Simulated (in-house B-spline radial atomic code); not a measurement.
How numerical settings move a run on Ra III (Ra2+), [Xe] 4f14 5d10 6s2 6p6. Computed with a B-spline radial code for spherical atoms: Dirac-Kohn-Sham LDA VWN5, spherical fractional occupations, Fermi nucleus of rms radius 5.7211 fm.

Command:
```bash
python run_scf.py task.json out
```
Settings of the sound reference run:
```
Z                88
electrons        86
configuration    [Xe] 4f14 5d10 6s2 6p6
hamiltonian      dirac
method           lda,vwn
spin_polarised   False
nucleus          fermi
rms_radius       5.7211
mass_number      226
atomic_mass      226.0254
speed_of_light   137.036
knot_spacing     0.22
spline_order     8
gauss_points     12
box_radius       22.22
max_iterations   70
damping          0.5
damped_steps     3
diis_vectors     10
tolerance        1e-08
start            Thomas-Fermi
```

Cost of the run: 2.4 s on 1 thread of Arm Neoverse N1 (shared host).

It converges in 10 iterations to -25025.330598 hartree, with 6p3/2 at -27.2905 eV. The other runs change the listed settings, some to values that make no sense; their results aren't properties of the atom or ion. Radii are in bohr (the nuclear one in fm), a minus after a letter asks for a j subshell, and «unchanged» means within 1e-8 hartree. The run stops when the residual is below 10 × tolerance × max(1, Z/10), or a noise floor if that is larger, and the energy moves by less than 1e-8 × √|E| hartree; so very loose and very tight tolerances often act alike.

| changed settings | outcome |
| --- | --- |
| knot_spacing = 1 | converged in 8 iterations, energy +2.13e+02 hartree from the reference, 6p3/2 level -3.1e+00 eV (the program warns: 6p3/2 reaches the box edge; 3s1/2 reaches the box edge) |
| knot_spacing = 1.4 | converged in 9 iterations, energy +2.34e+03 hartree from the reference, 6p3/2 level +5.8e+00 eV (the program warns: 6p3/2 reaches the box edge; 1s1/2 reaches the box edge) |
| electrons = 87, configuration = [Xe] 4f14 5d10 6s2 6p7, max_iterations = 60 | stopped with error: shell 6p holds at most 6 electrons |
| damping = 0.95 | converged in 10 iterations, energy unchanged, 6p3/2 level -2.1e-06 eV |
| knot_spacing = 2 | converged in 8 iterations, energy +6.23e+03 hartree from the reference, 6p3/2 level +6.0e+00 eV (the program warns: 6p3/2 reaches the box edge; 1s1/2 reaches the box edge) |
| damping = 0.2 | converged in 9 iterations, energy unchanged, 6p3/2 level -3.1e-07 eV |
| box_radius = 3.33, max_iterations = 60, damping = 0.8, damped_steps = 30, diis_vectors = 4 | converged in 33 iterations, energy +8.33e-01 hartree from the reference, 6p3/2 level +8.3e+00 eV (the program warns: 6p3/2 reaches the box edge; 5p1/2 reaches the box edge) |
| box_radius = 0.89 | converged in 8 iterations, energy +6.69e+02 hartree from the reference, 6p3/2 level +1.7e+03 eV (the program warns: 6p3/2 has a positive eigenvalue: unbound, held by the box; 5s1/2 has a positive eigenvalue: unbound, held by the box) |
| box_radius = 6.67 | converged in 10 iterations, energy +4.40e-04 hartree from the reference, 6p3/2 level +1.6e-02 eV (the program warns: 6p3/2 reaches the box edge; 6s1/2 reaches the box edge) |
| knot_spacing = 0.15 | converged in 10 iterations, energy -9.34e-07 hartree from the reference, 6p3/2 level -6.4e-07 eV |
| gauss_points = 4, max_iterations = 100, damping = 0.95, start = bare nucleus | converged in 13 iterations, energy +4.41e-05 hartree from the reference, 6p3/2 level +1.5e-05 eV |
| knot_spacing = 0.4 | converged in 10 iterations, energy +2.79e-02 hartree from the reference, 6p3/2 level +1.1e-04 eV |
| electrons = 87, configuration = [Xe] 4f14 5d10 6s2 6p6 7s-1, max_iterations = 100 | stopped with error: j subshells need the Dirac Hamiltonian and l > 0 |
| damping = 0.8 | converged in 10 iterations, energy unchanged, 6p3/2 level -4.4e-06 eV |
| gauss_points = 5, box_radius = 11.11, max_iterations = 75, damped_steps = 1 | converged in 8 iterations, energy -1.69e-06 hartree from the reference, 6p3/2 level +4.6e-06 eV |
| box_radius = 4.44 | converged in 10 iterations, energy +7.28e-02 hartree from the reference, 6p3/2 level +1.2e+00 eV (the program warns: 6p3/2 reaches the box edge; 5d3/2 reaches the box edge) |
| max_iterations = 100, damping = 0.2, damped_steps = 30, tolerance = 1e-13 | converged in 25 iterations, energy unchanged, 6p3/2 level -6.6e-07 eV |
| knot_spacing = 0.1 | converged in 10 iterations, energy -7.05e-07 hartree from the reference, 6p3/2 level -4.7e-07 eV |
| box_radius = 11.11 | converged in 10 iterations, energy unchanged, 6p3/2 level +5.7e-07 eV |

(1) What happens with damping = 0?

(2) What happens with knot_spacing = 0.3?

(3) What happens with knot_spacing = 0.75?

(4) What happens with box_radius = 88.88?

## Answers

(1) Converged in 9 iterations, energy unchanged, 6p3/2 level -8.9e-06 eV.

(2) Converged in 10 iterations, energy +1.36e-04 hartree from the reference.

(3) Converged in 10 iterations, energy +3.90e+01 hartree from the reference, 6p3/2 level +1.1e+00 eV (the program warns: 6p3/2 reaches the box edge; 4p3/2 reaches the box edge).

(4) Converged in 10 iterations, energy unchanged.
